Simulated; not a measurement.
`C[CH](C)[Sn][F]` + `BSC(O)O` → `BSC(O)OC` + `C[CH2][Sn][F]`  (substitution at a C–C bond)

Program: an electronic-structure code. Geometries: PBE0-D4/def2-TZVP. ΔE: electronic, gas phase. CCSD(T)/CBS adds triple-zeta CCSD(T) − MP2 to the extrapolated MP2 energy (def2 sets, frozen cores). Functionals use def2-TZVPP. B3LYP here is the variant with VWN-RPA as its local correlation; programs differ in this. Elements past krypton have def2 core potentials. For Sn outer-core shells are correlated without core-valence functions, which leaves a few kJ/mol of doubt a bond. One conformer a species, not always the lowest.

Q: Is it downhill or uphill in electronic energy at CCSD(T)/CBS, and by how much? (Estimate.)

A: The calculation gave: Uphill: ΔE = +0.41 eV.

Q: What do these levels give: PBE-D4, r2SCAN-D4, r2SCAN, B3LYP, HF/def2-TZVPP, MP2/def2-TZVPP, SCS-MP2/def2-TZVPP, CCSD(T)/def2-TZVPP, MP2/def2-QZVPP, SCS-MP2/def2-QZVPP, MP2/CBS(def2), CCSD/CBS(def2)? (Best estimate.)

A: Computed: PBE-D4 0.38, r2SCAN-D4 0.36, r2SCAN 0.36, B3LYP 0.30, HF/def2-TZVPP 0.26, MP2/def2-TZVPP 0.45, SCS-MP2/def2-TZVPP 0.39, CCSD(T)/def2-TZVPP 0.39, MP2/def2-QZVPP 0.46, SCS-MP2/def2-QZVPP 0.40, MP2/CBS(def2) 0.47, CCSD/CBS(def2) 0.40 eV.

Largest T1 diagnostic among the species: 0.015.

In def2-TZVPP, CCSD(T) changes the Hartree–Fock value by +0.13 eV (the triples alone add +0.01 eV) and MP2 changes it by +0.18 eV.

Wall times of runs on species here (9 to 13 atoms): PBE-D4/def2-TZVPP single point (4 runs), 2 to 6 s each on 2 to 4 threads, plus one NVIDIA H100 GPU for one of the runs; PBE0-D4/def2-TZVP vibrational analysis (2 runs), 96 s to 3.4 min each on 4 threads. They ran on various AMD EPYC and Arm Neoverse processors. The hosts and some GPUs were shared with other jobs. The program was a development build.
